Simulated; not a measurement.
Reactions of `[OH][In]([SH])[O][SiH3]`.

Isolated molecules relaxed with PBE0-D4/def2-TZVP; ΔE leaves out vibrations. CCSD(T)/CBS is the MP2 limit (def2-TZVPP, def2-QZVPP) plus CCSD(T) − MP2 in def2-TZVPP, frozen cores. This one scheme is used for every species. DFT in def2-TZVPP. B3LYP here is the variant with VWN-RPA as its local correlation; programs differ in this. def2 core potentials past Kr. For In, Se outer-core shells are correlated without core-valence functions, which leaves a few kJ/mol of doubt a bond. Scalar relativity is left out up to krypton. One conformer a species, not always the lowest.

```tsv
reaction	CCSD(T)/CBS(def2) (kcal/mol)
`[OH][In]([SH])[O][SiH3]` + propane → `C[CH](C)[In]([OH])[SH]` + silanol	16.6
`[OH][In]([SH])[O][SiH3]` + `O[Si]O[SiH3]` → `[SiH3]O[Si]O[SiH3]` + `[OH][In]([OH])[SH]`	?
`[OH][In]([SH])[O][SiH3]` + HCl → `[SiH3][O][In]([SH])[Cl]` + H₂O	-20.6
`[OH][In]([SH])[O][SiH3]` + HCl → `[OH][In]([Cl])[O][SiH3]` + H₂S	?
`[OH][In]([SH])[O][SiH3]` + HCl → `[OH][In]([SH])[Cl]` + silanol	-15.8
`[OH][In]([SH])[O][SiH3]` → `[OH][In]([OH])[SH]` + `[SiH2]`	81.7
`[OH][In]([SH])[O][SiH3]` + `C=C[Si](N)(O)Cl` → `C=C[Si](N)(Cl)O[SiH3]` + `[OH][In]([OH])[SH]`	?
`[OH][In]([SH])[O][SiH3]` + NH₃ → `[NH2][In]([SH])[O][SiH3]` + H₂O	3.7
`[OH][In]([SH])[O][SiH3]` + H₂O → `[OH][In]([OH])[SH]` + silanol	5.9
`[OH][In]([SH])[O][SiH3]` + `C[Se][SiH3]` → `[SiH3]C[Se][SiH3]` + `[OH][In]([OH])[SH]`	26.0
```

Q: Fill in the missing values. (Best estimate.)

A: the program gave: `[OH][In]([SH])[O][SiH3]` + `O[Si]O[SiH3]` → `[SiH3]O[Si]O[SiH3]` + `[OH][In]([OH])[SH]`: +2.8 kcal/mol; `[OH][In]([SH])[O][SiH3]` + HCl → `[OH][In]([Cl])[O][SiH3]` + H₂S: -3.4 kcal/mol; `[OH][In]([SH])[O][SiH3]` + `C=C[Si](N)(O)Cl` → `C=C[Si](N)(Cl)O[SiH3]` + `[OH][In]([OH])[SH]`: -0.4 kcal/mol.

Largest T1 diagnostic: 0.016, for `[OH][In]([OH])[SH]`.

Wall times of runs on species here (2 to 15 atoms): PBE0-D4/def2-TZVPP single point (20 runs), 0.2 to 15 s each on 2 to 4 threads, plus one NVIDIA H100 GPU for 3 of the runs; PBE0-D4/def2-TZVP vibrational analysis (13 runs), 0.8 s to 4.5 min each on 2 to 4 threads. They ran on various AMD EPYC, Arm Neoverse and Intel Xeon processors (where recorded). Some hosts and some GPUs were shared, so the times are rough. The program was a development build.
